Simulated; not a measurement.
Program: an electronic-structure code.

input.yaml

```yaml
accuracy: low
crystal:
  lattice:
    - [0.0, 5.43, 5.43]
    - [5.43, 0.0, 5.43]
    - [5.43, 5.43, 0.0]
  atoms:
    - { symbol: Si, position: [-0.00738636, 0.04765791, -0.00875723] }
    - { symbol: Si, position: [0.11846402, 0.1551798, 0.12609169] }
    - { symbol: Si, position: [0.01065329, -0.0059366, 0.5085347] }
    - { symbol: Si, position: [0.07672389, 0.19789333, 0.61160709] }
    - { symbol: Si, position: [-0.02397302, 0.53464971, 0.02428684] }
    - { symbol: Si, position: [0.10160511, 0.67637166, 0.1194597] }
    - { symbol: Si, position: [-0.05642039, 0.55431769, 0.50143478] }
    - { symbol: Si, position: [0.0899343, 0.61002806, 0.64939067] }
    - { symbol: Si, position: [0.51077591, -0.01748732, -0.01778061] }
    - { symbol: Si, position: [0.6141452, 0.13755517, 0.1028711] }
    - { symbol: Si, position: [0.45151423, 0.06430892, 0.46790859] }
    - { symbol: Si, position: [0.62683403, 0.12760671, 0.60326447] }
    - { symbol: Si, position: [0.48717487, 0.5267372, -0.00934721] }
    - { symbol: Si, position: [0.63210218, 0.61821336, 0.1099423] }
    - { symbol: Si, position: [0.48272424, 0.50802803, 0.47998371] }
    - { symbol: Si, position: [0.56770839, 0.68617946, 0.60915018] }
    - { symbol: Li, position: [0.36580474, 0.39632776, 0.85430416], spin: 1.0 }
magnetization:
  spin_polarized: true
basis:
  ecutwfc: 500.0
kpoints:
  mp_grid: { grid: [2, 2, 2] }
hamiltonian:
  xc: r2scan
  pseudopotentials: { kind: paw, paw: { folder: soft_1 } }
scf:
  occupations: { method: fermi_dirac, width: 0.05 }
  lower_state_search: "off"
  max_iter: 73
md:
  timestep: 1
  n_steps: 25
  ensemble: nve
  temperature: 840.0
  initial_velocities: maxwell_boltzmann
  seed: 599684
  friction: 0.02
  temperature_schedule: [{ n_steps: 10, end_temperature: 100.0 }]
```

Launched with:

```bash
$ dft run input.yaml --threads 2 --pin off --max-ram 5120MiB --backend cpu --events-out ev --progress --plain --runs-dir out
```

Q: What happens when this is run?

A: The program refused the input.

```
Error: invalid value for `md.friction`: only applies to ensemble: nvt_langevin or npt_langevin — drop it or switch ensemble
```

Timing: the r2SCAN dynamics run behind this (17 atoms in its input) lasted 0.02 s of wall time on 2 threads of Arm Neoverse V2. The host was shared, so the time is rough. The program was a development build.
